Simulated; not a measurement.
Mt30+, configuration [Kr] 4d10 4f14 5s2 5p(1/2: 2, 3/2: 3) 5d10 5f(5/2: 2, 7/2: 0) (not the ground configuration).

Calculated with a radial shooting solver on a logarithmic mesh with Libxc functionals: Dirac Kohn-Sham, relativistic LDA (MacDonald-Vosko exchange, VWN5 correlation), spin-unpolarised, spherical densities, finite nucleus; Fermi nuclear charge, rms radius 6.02 fm (estimated from 0.836 A^(1/3) + 0.57 fm).

Energy parts (hartree):
| part | energy |
|---|---|
| total | -43416.1205 |
| kinetic | 59892.5493 |
| electron-nucleus | -115903.7876 |
| Hartree | 13068.1361 |
| exchange-correlation | -473.0183 |

Orbitals (lengths in bohr, moments of r in powers of bohr):
orbital  occ.  eigenvalue (hartree)  <1/r>
1s1/2       2             -6506.905  172.3
2s1/2       2             -1330.087  45.69
2p1/2       2             -1294.861  46.05
2p3/2       4             -959.8295  27.72
3s1/2       2             -376.7878  16.16
3p1/2       2             -359.8490  16.16
3p3/2       4             -279.1387  11.27
3d3/2       4             -252.7842  11.18
3d5/2       6             -238.3894  10.40
4s1/2       2             -127.5745  6.932
4p1/2       2             -119.3907  6.849
4p3/2       4             -96.40168  5.174
4d3/2       4             -83.66144  5.017
4d5/2       6             -79.78605  4.740
4f5/2       6             -63.03245  4.535
4f7/2       8             -61.88700  4.432
5s1/2       2             -53.43466  3.295
5p1/2       2             -49.75328  3.205
5p3/2       3             -42.66712  2.586
5d3/2       4             -37.12581  2.434
5d5/2       6             -35.97938  2.333
5f5/2       2             -29.16188  2.111
5f7/2       0             -28.85995  2.078

The highest occupied level is 5f5/2 at -793.54 eV. The electron density at the nucleus is 2.614e+07 e/bohr^3. Summed over all electrons, <r^2> = 9.398 bohr^2, which gives a Langevin (diamagnetic) susceptibility term of -7.44 x 10^-6 cm^3/mol.

Cost: the calculation behind this needed 0.12 s on one thread (processor not recorded).
